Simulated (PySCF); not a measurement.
Isomers of C7H15OP.

All values: PBE0/pcSseg-1 (PySCF) at GFN2-xTB geometries, gas phase, one conformer each.

(1) Rank by the lowest IAO charge on any atom, highest value first.
A. `[CH3:1][CH2:2][CH2:3][CH2:4][P:5]([CH3:6])[C:7]([CH3:8])=[O:9]` with C1–C2–C3–C4 -68°, C2–C3–C4–P5 180°, C3–C4–P5–C6 71°, C4–P5–C7–C8 60°
B. `[CH3:1][CH2:2][C@@H:3]1[CH2:4][P@@:5]1(=[O:6])[CH:7]([CH3:8])[CH3:9]` with C1–C2–C3–C4 -73°, C4–P5–C7–C8 151°
C. `[CH3:1]/[CH:2]=[CH:3]\[P@@H:4](=[O:5])[CH2:6][CH2:7][CH2:8][CH3:9]` with C2–C3–P4–O5 167°, C3–P4–C6–C7 -169°, P4–C6–C7–C8 -61°, C6–C7–C8–C9 -65°
D. `[CH3:1][C@@H:2]1[CH2:3][C@H:4]([CH3:5])[C@@H:6]([CH3:7])[P@H:8]1=[O:9]` with C1–C2–C3–C4 -160°, C2–C3–C4–C5 176°, C3–C4–C6–C7 -161°, C4–C6–P8–O9 -106°

(2) Rank by HOMO–LUMO gap, lowest first.
A. `[CH3:1][C@@H:2]1[CH2:3][CH2:4][P@@H:5](=[O:6])[CH2:7][C@H:8]1[CH3:9]` with C1–C2–C3–C4 169°, C2–C3–C4–P5 60°, C3–C4–P5–O6 -174°, C4–P5–C7–C8 48°
B. `[CH3:1][CH2:2][CH2:3][CH2:4][P:5]([CH3:6])[C:7]([CH3:8])=[O:9]` with C1–C2–C3–C4 -68°, C2–C3–C4–P5 180°, C3–C4–P5–C6 71°, C4–P5–C7–C8 60°
C. `[CH3:1][CH2:2][C@@H:3]1[CH2:4][P@@:5]1(=[O:6])[CH:7]([CH3:8])[CH3:9]` with C1–C2–C3–C4 -73°, C4–P5–C7–C8 151°
D. `[CH2:1]=[CH:2][CH2:3][P:4]([CH3:5])[CH2:6][CH2:7][CH2:8][OH:9]` with C1–C2–C3–P4 98°, C2–C3–P4–C5 70°, C3–P4–C6–C7 175°, P4–C6–C7–C8 -71°, C6–C7–C8–O9 -65°
E. `[CH3:1][CH2:2][P@@:3]1(=[O:4])[CH2:5][CH2:6][CH2:7][C@H:8]1[CH3:9]` with C1–C2–P3–O4 -55°, C2–P3–C5–C6 122°, P3–C5–C6–C7 -36°, C5–C6–C7–C8 52°, C6–C7–C8–C9 -167°
F. `[CH3:1][O:2][CH2:3][CH2:4][P:5]([CH3:6])[CH:7]1[CH2:8][CH2:9]1` with C1–O2–C3–C4 179°, O2–C3–C4–P5 -176°, C3–C4–P5–C6 -176°, C4–P5–C7–C8 102°

(3) Rank by the lowest Hirshfeld charge on any atom, lowest value first.
A. `[CH3:1][CH2:2][P@@:3]1(=[O:4])[CH2:5][CH2:6][CH2:7][C@H:8]1[CH3:9]` with C1–C2–P3–O4 -55°, C2–P3–C5–C6 122°, P3–C5–C6–C7 -36°, C5–C6–C7–C8 52°, C6–C7–C8–C9 -167°
B. `[CH2:1]=[CH:2][CH2:3][P:4]([CH3:5])[CH2:6][CH2:7][CH2:8][OH:9]` with C1–C2–C3–P4 98°, C2–C3–P4–C5 70°, C3–P4–C6–C7 175°, P4–C6–C7–C8 -71°, C6–C7–C8–O9 -65°
C. `[CH3:1][C@@H:2]1[CH2:3][C@H:4]([CH3:5])[C@@H:6]([CH3:7])[P@H:8]1=[O:9]` with C1–C2–C3–C4 -160°, C2–C3–C4–C5 176°, C3–C4–C6–C7 -161°, C4–C6–P8–O9 -106°
D. `CC(C)(C)[C@@H]1C[P@]1(C)=O`
E. `[CH3:1][O:2][CH2:3][CH2:4][P:5]([CH3:6])[CH:7]1[CH2:8][CH2:9]1` with C1–O2–C3–C4 179°, O2–C3–C4–P5 -176°, C3–C4–P5–C6 -176°, C4–P5–C7–C8 102°

## Answers

(1) A (-0.607 e), B (-0.895 e), D (-0.918 e), C (-0.935 e).

(2) B (5.79 eV), D (6.71 eV), C (7.58 eV), F (7.79 eV), E (8.23 eV), A (8.40 eV).

(3) A (-0.412 e), C (-0.402 e), D (-0.383 e), B (-0.228 e), E (-0.167 e).

All values together:

| SMILES | μ (D) | HOMO (eV) | LUMO (eV) | lowest IAO charge (e) | highest IAO charge (e) | lowest Hirshfeld charge (e) | highest Hirshfeld charge (e) |
| --- | --- | --- | --- | --- | --- | --- | --- |
| CC[P@@]1(=O)CCC[C@H]1C | 4.04 | -7.16 | 1.07 | -0.928 (O) | +1.486 (P) | -0.412 (O) | +0.433 (P) |
| C=CCP(C)CCCO | 2.61 | -6.53 | 0.18 | -0.611 (C) | +0.489 (P) | -0.228 (O) | +0.166 (P) |
| CP(C)(=O)C1CCCC1 | 3.79 | -7.37 | 0.90 | -0.937 (O) | +1.526 (P) | -0.408 (O) | +0.436 (P) |
| CC(C)(C)[C@@H]1C[P@]1(C)=O | 3.77 | -6.85 | 0.71 | -0.891 (O) | +1.453 (P) | -0.383 (O) | +0.417 (P) |
| C[C@@H]1C[C@H](C)[C@@H](C)[P@H]1=O | 4.05 | -7.31 | 0.99 | -0.918 (O) | +1.378 (P) | -0.402 (O) | +0.408 (P) |
| CP1(=O)CCCCCC1 | 3.77 | -7.34 | 0.88 | -0.933 (O) | +1.512 (P) | -0.403 (O) | +0.439 (P) |
| CC[P@@](C)(=O)C1CCC1 | 3.74 | -7.35 | 0.94 | -0.938 (O) | +1.513 (P) | -0.401 (O) | +0.435 (P) |
| C/C=C\[P@@H](=O)CCCC | 4.57 | -7.48 | -0.57 | -0.935 (O) | +1.409 (P) | -0.404 (O) | +0.406 (P) |
| COCCP(C)C1CC1 | 1.10 | -6.66 | 1.13 | -0.607 (C) | +0.494 (P) | -0.167 (C) | +0.160 (P) |
| CC[C@@H]1C[P@@]1(=O)C(C)C | 3.75 | -6.81 | 0.77 | -0.895 (O) | +1.433 (P) | -0.386 (O) | +0.409 (P) |
| C[C@@H]1CC[P@@H](=O)C[C@H]1C | 4.65 | -7.33 | 1.07 | -0.928 (O) | +1.424 (P) | -0.418 (O) | +0.405 (P) |
| CCCCP(C)C(C)=O | 2.81 | -6.48 | -0.69 | -0.607 (C) | +0.438 (P) | -0.225 (O) | +0.139 (P) |

Conformers: `[CH3:1][CH2:2][P@@:3]1(=[O:4])[CH2:5][CH2:6][CH2:7][C@H:8]1[CH3:9]` with C1–C2–P3–O4 -55°, C2–P3–C5–C6 122°, P3–C5–C6–C7 -36°, C5–C6–C7–C8 52°, C6–C7–C8–C9 -167°; `[CH2:1]=[CH:2][CH2:3][P:4]([CH3:5])[CH2:6][CH2:7][CH2:8][OH:9]` with C1–C2–C3–P4 98°, C2–C3–P4–C5 70°, C3–P4–C6–C7 175°, P4–C6–C7–C8 -71°, C6–C7–C8–O9 -65°; `[CH3:1][P:2]([CH3:3])(=[O:4])[CH:5]1[CH2:6][CH2:7][CH2:8][CH2:9]1` with C1–P2–C5–C6 180°, P2–C5–C6–C7 -111°, C5–C6–C7–C8 -30°, C6–C7–C8–C9 42°, C7–C8–C9–C5 -38°; `[CH3:1][C@@H:2]1[CH2:3][C@H:4]([CH3:5])[C@@H:6]([CH3:7])[P@H:8]1=[O:9]` with C1–C2–C3–C4 -160°, C2–C3–C4–C5 176°, C3–C4–C6–C7 -161°, C4–C6–P8–O9 -106°; `[CH3:1][P:2]1(=[O:3])[CH2:4][CH2:5][CH2:6][CH2:7][CH2:8][CH2:9]1` with C1–P2–C4–C5 179°, P2–C4–C5–C6 -57°, C4–C5–C6–C7 76°, C5–C6–C7–C8 -104°; `[CH3:1][CH2:2][P@@:3]([CH3:4])(=[O:5])[CH:6]1[CH2:7][CH2:8][CH2:9]1` with C1–C2–P3–C4 -73°, C2–P3–C6–C7 -76°, P3–C6–C7–C8 -125°, C6–C7–C8–C9 10°, C7–C8–C9–C6 -10°, P3–C6–C9–C8 125°; `[CH3:1]/[CH:2]=[CH:3]\[P@@H:4](=[O:5])[CH2:6][CH2:7][CH2:8][CH3:9]` with C2–C3–P4–O5 167°, C3–P4–C6–C7 -169°, P4–C6–C7–C8 -61°, C6–C7–C8–C9 -65°; `[CH3:1][O:2][CH2:3][CH2:4][P:5]([CH3:6])[CH:7]1[CH2:8][CH2:9]1` with C1–O2–C3–C4 179°, O2–C3–C4–P5 -176°, C3–C4–P5–C6 -176°, C4–P5–C7–C8 102°; `[CH3:1][CH2:2][C@@H:3]1[CH2:4][P@@:5]1(=[O:6])[CH:7]([CH3:8])[CH3:9]` with C1–C2–C3–C4 -73°, C4–P5–C7–C8 151°; `[CH3:1][C@@H:2]1[CH2:3][CH2:4][P@@H:5](=[O:6])[CH2:7][C@H:8]1[CH3:9]` with C1–C2–C3–C4 169°, C2–C3–C4–P5 60°, C3–C4–P5–O6 -174°, C4–P5–C7–C8 48°; `[CH3:1][CH2:2][CH2:3][CH2:4][P:5]([CH3:6])[C:7]([CH3:8])=[O:9]` with C1–C2–C3–C4 -68°, C2–C3–C4–P5 180°, C3–C4–P5–C6 71°, C4–P5–C7–C8 60°.

Timing: 12 timed runs behind this (PBE0/pcSseg-1 NMR shielding; inputs of 24 atoms) took 37 s to 3.1 min of wall time each (median 51 s), on one thread of various Arm Neoverse processors (where recorded). Some hosts were shared, so the times are rough.
